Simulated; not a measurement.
Reaction (formal exchange of groups at the Si–Si bond): `N[SiH]([SiH3])BF` + `N[CH2][ZnH]` → `N[CH]([SiH3])[ZnH]` + `N[SiH2]BF`

Calculated with an electronic-structure code (gas phase, PBE0-D4/def2-TZVP geometries, no zero-point term in ΔE). CCSD(T)/CBS is the MP2 limit (def2-TZVPP, def2-QZVPP) plus CCSD(T) − MP2 in def2-TZVPP, frozen cores. DFT in def2-TZVPP. B3LYP here is the variant with VWN-RPA as its local correlation; programs differ in this. Scalar relativity is left out up to krypton. One conformer a species, not always the lowest.

`N[SiH]([SiH3])BF`:

```xyz
12

N     0.259   -1.722    0.889
Si    0.280   -0.522   -0.351
Si    0.815    1.650    0.397
B    -1.539   -0.403   -1.228
F    -2.587   -0.982   -0.657
H     1.022   -1.826    1.536
H    -0.620   -1.961    1.319
H     1.307   -0.853   -1.384
H     2.105    1.635    1.145
H    -0.235    2.172    1.315
H     0.951    2.598   -0.745
H    -1.758    0.214   -2.237
```

`N[CH2][ZnH]`:

Cartesian coordinates in Å:
```
N 0.605 -0.993 -0.440
C 0.218 0.072 0.491
Zn -1.393 0.989 -0.152
H 0.898 -0.612 -1.329
H 1.393 -1.523 -0.083
H 1.027 0.776 0.741
H -0.074 -0.396 1.439
H -2.673 1.686 -0.667
```

`N[CH]([SiH3])[ZnH]`:

```xyz
11

N    -1.539   -0.400    0.361
C    -0.229    0.279    0.431
Si    0.396    0.664   -1.286
Zn    1.165   -0.669    1.465
H    -1.476   -1.271   -0.151
H    -1.900   -0.625    1.280
H    -0.376    1.258    0.904
H    -0.535    1.510   -2.084
H     0.612   -0.603   -2.045
H     1.711    1.358   -1.173
H     2.170   -1.500    2.298
```

`N[SiH2]BF`:

```xyz
9

N     1.104    0.709   -0.830
Si    0.357    0.031    0.569
B    -1.525   -0.541    0.050
F    -2.396   -0.868    0.991
H     2.025    1.115   -0.773
H     0.964    0.270   -1.725
H     0.341    1.067    1.639
H     1.053   -1.157    1.164
H    -1.924   -0.627   -1.085
```

```tsv
level	ΔE (kJ/mol)
B2PLYP	8.7
PBE	19.8
B3LYP	12.5
HF/CBS(def2)	6.7
```

Question: What does CCSD(T)/CBS give? (Best estimate.)

Answer: the program gave: +8.8 kJ/mol. The listed levels differ from it by -0.1, 11.0, 3.7, -2.1 kJ/mol.

Largest T1 diagnostic among the species: 0.014.

Wall times of runs on species here (8 to 12 atoms): PBE0-D4/def2-TZVPP single point (4 runs), 2.7 to 4 s each on 2 to 4 threads; MP2/def2-QZVPP single point (2 runs), 19 to 36 s each on 2 to 4 threads; PBE0-D4/def2-TZVP relaxation (4 runs), 21 to 44 s each on 2 to 4 threads; PBE0-D4/def2-TZVP vibrational analysis (2 runs), 1.7 to 1.8 min each on 2 threads; CCSD(T)/def2-TZVPP single point (2 runs), 75 s to 3.4 min each on 2 to 4 threads. They ran on Arm Neoverse V1 or Arm Neoverse V2. The hosts were shared with other jobs. The program was a development build.
